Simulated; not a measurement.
Consider the ligand exchange at the Al–O bond: `[CH3][AlH][O]BN` + `B[SeH]` → `B[Se][AlH][CH3]` + `NBO`.

Computed with an electronic-structure code on PBE0-D4/def2-TZVP structures; ΔE is electronic, products minus reactants. CCSD(T)/CBS is the MP2 limit (def2-TZVPP, def2-QZVPP) plus CCSD(T) − MP2 in def2-TZVPP, frozen cores. This one scheme is used for every species. DFT in def2-TZVPP. For Se outer-core shells are correlated without core-valence functions, which leaves a few kJ/mol of doubt a bond. Scalar relativity is left out up to krypton. One conformer a species, not always the lowest. Close contacts that the SMILES don't draw, and that count in the energies: H···Al 1.94 Å in `B[Se][AlH][CH3]`.

Q: Is it downhill or uphill in electronic energy at CCSD(T)/CBS, and by how much? (Estimate.)

A: the program gave: Uphill: ΔE = +3.5 kcal/mol.

Q: What do these levels give: PBE, PBE0, HF/def2-TZVPP, CCSD(T)/def2-TZVPP, MP2/def2-QZVPP, MP2/CBS(def2)? (An estimate is asked.)

A: the program gave: PBE 2.0, PBE0 2.3, HF/def2-TZVPP 13.5, CCSD(T)/def2-TZVPP 4.8, MP2/def2-QZVPP 2.9, MP2/CBS(def2) 2.2 kcal/mol.

Largest T1 diagnostic among the species: 0.014.

The D4 term adds −1.3 kcal/mol with B3LYP and −0.7 kcal/mol with PBE0; it sums over pairs of atoms, weighted by their polarisabilities, and B3LYP, whose exchange is more repulsive, gets the larger term. In def2-TZVPP, CCSD(T) changes the Hartree–Fock value by −8.8 kcal/mol (the triples alone add −1.6 kcal/mol) and MP2 changes it by −10.0 kcal/mol.

B3LYP here is the variant with VWN-RPA as its local correlation; programs differ in this.

Wall-clock times of runs on species here (5 to 12 atoms): PBE0-D4/def2-TZVPP single point (4 runs), 1.2 to 2.9 s each on 2 to 4 threads; CCSD(T)/def2-QZVPP single point (2 runs), 6.5 s to 3.2 min each on 2 threads, plus one NVIDIA H100 GPU for one of the runs. They ran on Arm Neoverse V1 or Arm Neoverse V2 (where recorded). Some hosts and some GPUs were shared, so the times are rough. The program was a development build.
